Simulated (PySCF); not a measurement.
Dipole moment (D) of eight silicon and germanium compounds: PBE beside M06-2X, computed with PySCF for isolated molecules in the bases named; differences from unrounded values. The eight are the first of their class met in an unordered collection, after screening for sound electronic states; none was chosen by its value, except that the dipole had to exceed 0.05 D. Each molecule has one DFT geometry for both levels.

```tsv
molecule	basis	M06-2X
CH₆GeO₂Si, SMILES [CH3][GeH]1[O][SiH2][O]1	def2-TZVP	2.12
oxadisiletane (CH₆OSi₂), SMILES C1O[SiH2][SiH2]1	def2-TZVP	1.47
N,N-disilylpropan-2-amine (C3H13NSi2), SMILES CC(C)N([SiH3])[SiH3]	def2-TZVP	1.11
C₃H₁₀OSi₂, SMILES C[Si@H]1CO[C@H]1[SiH3]	def2-TZVP	2.32
CH6ClFOSi2, SMILES O[C@H]([SiH3])[Si@@H](F)Cl	def2-TZVP	2.09
C₂H₄ClFSi, SMILES C=C[Si@H](F)Cl	def2-TZVP	2.24
2-chlorosilylethanol (C2H7ClOSi), SMILES Cl[SiH2]CCO	def2-TZVP	2.47
F2H4SSi2, SMILES F[SiH](S[SiH3])F	def2-TZVP	1.18
```

**Question.** Estimate the PBE values and say how PBE differs from M06-2X over the set. (Estimate from the structure and the level; the computed values follow.)

**Answer.** 
```
molecule                                                             PBE  difference
------------------------------------------------------------------  ----  ----------
CH₆GeO₂Si, SMILES [CH3][GeH]1[O][SiH2][O]1                          2.17        0.05
oxadisiletane (CH₆OSi₂), SMILES C1O[SiH2][SiH2]1                    1.15       -0.32
N,N-disilylpropan-2-amine (C3H13NSi2), SMILES CC(C)N([SiH3])[SiH3]  1.20        0.09
C₃H₁₀OSi₂, SMILES C[Si@H]1CO[C@H]1[SiH3]                            2.10       -0.21
CH6ClFOSi2, SMILES O[C@H]([SiH3])[Si@@H](F)Cl                       1.60       -0.48
C₂H₄ClFSi, SMILES C=C[Si@H](F)Cl                                    2.08       -0.16
2-chlorosilylethanol (C2H7ClOSi), SMILES Cl[SiH2]CCO                2.45       -0.02
F2H4SSi2, SMILES F[SiH](S[SiH3])F                                   1.04       -0.13
```
PBE lies below M06-2X in 6 and above it in 2 of the eight; the mean signed difference is -0.15 and the largest -0.48 D.
